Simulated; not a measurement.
A set of 12 reactions (ligand exchange), with CCSD(T)/CBS values in kJ/mol:

```csv
reaction,ΔE
`F[SiH2]CS` + `SS` → `SC[SiH2]SS` + H–F,75.6
`FC[SiH2][ZnH]` + `C[SiH2]N` → `C[SiH2][NH][ZnH]` + `FC[SiH3]`,-22.0
`C=C[Si](N)(O)F` + NH₃ → `N[Si](N)(O)F` + `C=C`,-67.2
`[OH][AlH][O]CF` + `N[SiH3]` → `[OH][AlH][NH][SiH3]` + `OCF`,38.8
`[CH3][SnH]([NH2])[OH]` + `C=N` → `C=[N][SnH]([CH3])[OH]` + NH₃,0.1
`O=C=[N][AlH][F]` + PH₃ → `[F][AlH][PH2]` + `N=C=O`,99.2
`B[NH][Al]([F])[SH]` + H–F → `[F][Al]([F])[SH]` + `BN`,-107.4
`N[SiH]([SiH3])BF` + CH₃SH → `CS[SiH](N)[SiH3]` + `BF`,-98.2
`NC[SiH2][AlH2]` + CH₃OH → `CO[SiH2]CN` + `[AlH3]`,-93.4
`[NH]=[Ta]([NH2])([F])[F]` + H–F → `[NH]=[Ta]([F])([F])[F]` + NH₃,-63.3
`[CH3][GeH]([OH])[BH]O` + H₂Se → `[CH3][GeH]([OH])[SeH]` + `BO`,-93.1
`CBNBN` + `O[SiH2]F` → `NBO[SiH2]F` + `CBN`,-41.7
```

Program: an electronic-structure code. Geometries: PBE0-D4/def2-TZVP. ΔE: electronic, gas phase. CBS: MP2 limit from def2 TZ/QZ plus the TZ coupled-cluster correction, frozen cores. This one scheme is used for every species. DFT in def2-TZVPP. B3LYP here is the variant with VWN-RPA as its local correlation; programs differ in this. Elements past krypton have def2 core potentials. For Ge, Se, Sn, Ta outer-core shells are correlated without core-valence functions, which leaves a few kJ/mol of doubt a bond. Scalar relativity is left out up to krypton. One conformer a species, not always the lowest. Close contacts that the SMILES don't draw, and that count in the energies: H···Al 2.02 Å in `B[NH][Al]([F])[SH]`.

(1) Give the mean, mean absolute and largest difference (level minus CCSD(T)/CBS, kJ/mol) for: r2SCAN-D4, B3LYP-D4, ωB97M-V, B2PLYP, PBE, PBE0, B3LYP, HF/def2-TZVPP, MP2/def2-TZVPP, CCSD(T)/def2-TZVPP, MP2/def2-QZVPP, SCS-MP2/def2-QZVPP, HF/CBS(def2), CCSD/CBS(def2). (Estimate.)

The largest T1 diagnostic in the set is 0.019, for `[NH]=[Ta]([F])([F])[F]` (customary mark 0.02).

CCSD(T)/CBS is a level of theory with its own doubt, and the functionals carry their triple-zeta basis error, so these figures describe this set and don't rank the functionals.

## Answers

(1) The program gave:
```tsv
level	mean	mean absolute	largest
r2SCAN-D4	-0.4	4.3	-16.4
B3LYP-D4	-0.9	4.9	-11.8
ωB97M-V	-0.5	4.2	-12.1
B2PLYP	-1.1	6.0	-14.5
PBE	3.1	9.3	25.9
PBE0	2.6	6.4	19.0
B3LYP	0.8	8.7	-20.7
HF/def2-TZVPP	-2.0	15.4	31.8
MP2/def2-TZVPP	-3.0	4.5	-10.2
CCSD(T)/def2-TZVPP	0.4	1.8	3.8
MP2/def2-QZVPP	-3.4	4.8	-11.5
SCS-MP2/def2-QZVPP	-2.7	5.3	-12.1
HF/CBS(def2)	-2.5	15.9	34.6
CCSD/CBS(def2)	0.3	2.4	5.5
```

Wall times of runs on species here (2 to 14 atoms): PBE0-D4/def2-TZVPP single point (44 runs), 0.15 to 6 s each on 2 to 4 threads, plus one NVIDIA H100 GPU for one of the runs; B97M-V/def2-TZVPP single point (34 runs), 0.45 to 12 s each on 2 to 4 threads; PBE0-D4/def2-TZVP relaxation (44 runs), 0.76 s to 1.7 min each on 2 to 4 threads, plus one NVIDIA H100 GPU for one of the runs; PBE0-D4/def2-TZVP vibrational analysis (34 runs), 1.2 s to 3.8 min each on 2 to 4 threads. They ran on various AMD EPYC, Arm Neoverse and Intel Xeon processors (where recorded). Some hosts and some GPUs were shared, so the times are rough. The program was a development build.
